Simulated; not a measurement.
Cartesian coordinates in Å:
```
S -1.764 -1.366 -0.991
Si 0.318 -0.840 -1.177
B 0.923 0.378 0.302
C 0.028 0.573 1.561
Cl -0.487 1.971 0.496
H -2.202 -0.098 -1.067
H 0.589 -0.291 -2.534
H 1.009 -2.157 -1.075
H 2.005 0.887 0.295
H 0.431 0.993 2.478
H -0.850 -0.049 1.713
```

Charge 0, multiplicity 1.

Question: List the B3LYP/def2-TZVPP orbital energies in eV. (Estimate.)

Answer: the program gave: Occupied: -2763.75, -2417.58, -1798.97, -278.51, -258.44, -215.61, -197.51, -197.34, -197.28, -183.90, -160.16, -160.08, -159.97, -143.50, -98.85, -98.80, -98.77, -24.54, -19.81, -18.87, -14.94, -13.69, -13.15, -11.90, -11.06, -10.18, -9.59, -9.37, -9.06, -8.87, -8.12, -6.88. Lowest empty: -1.29, -0.53, 0.25, 0.47, 1.15, 1.36, 1.72, 1.94.

B3LYP here is the variant with VWN-RPA as its local correlation; programs differ in this.
